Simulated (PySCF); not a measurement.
H$_{4}$Al$_{2}$Br$_{2}$, singlet, geometry from GFN2-xTB (such geometries of metal compounds can be far from the true shape).

The PySCF input:
```python
from pyscf import gto, scf, dft

mol = gto.M(
    atom='''
Al    1.64227648    0.01034477    0.00404485
Al   -1.64222018   -0.01035584   -0.01417910
Br   -0.01129434    1.79173184    0.00034362
H     2.30932075    0.01610151    1.38494013
H     2.31132164    0.01300120   -1.37615828
Br    0.01126808   -1.79172667    0.00438368
H    -2.32456560   -0.01310367    1.35922913
H    -2.29588952   -0.01603586   -1.40172127
''',
    basis='6-31g**',
    verbose=3,
)

mf = dft.RKS(mol)
mf.xc = 'b3lyp5'
mf = mf.density_fit(auxbasis='def2-universal-jkfit')
mf.kernel()
```

Problem. What does this run give for the Mulliken (on the basis functions themselves) charges in atom order, dipole moment?

Solution. 
```yaml
Mulliken (on the basis functions themselves) charges in atom order: Al1 0.36, Al2 0.36, Br3 -0.20, H4 -0.08, H5 -0.08, Br6 -0.20, H7 -0.08, H8 -0.08
dipole_moment: 0.00 D
```
